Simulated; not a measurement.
These are the eigenvalues of the occupied orbitals of an atom or ion with whole-number occupations (eV). Method: Dirac Kohn-Sham, PBE, spin-unpolarised, spherical densities, point nucleus; computed with a radial shooting solver on a logarithmic mesh with Libxc functionals.

1s1/2: -179618.9
2s1/2: -42926.70
2p1/2: -41933.80
2p3/2: -33361.09
3s1/2: -16944.91
3p1/2: -16586.27
3p3/2: -14241.14

Which element is it, and in what charge state? The configuration may be excited. Open shells, if any, are shared by 2j + 1.

Answer. Z = 107, bohrium, charge +91: Bh91+ in [Ne] 3s2 3p4. The list shows which subshells hold electrons but not how many an open one holds; the 1s level, -6600.9 hartree, gives Z - s = 114.9 by -(Z - s)^2/2, which with screening and relativity narrows Z to a few neighbours, and the depths of the outer levels then fix element, charge and occupations together.

Time and hardware: the run behind this needed 0.11 s (wall time) on one thread (processor not recorded).
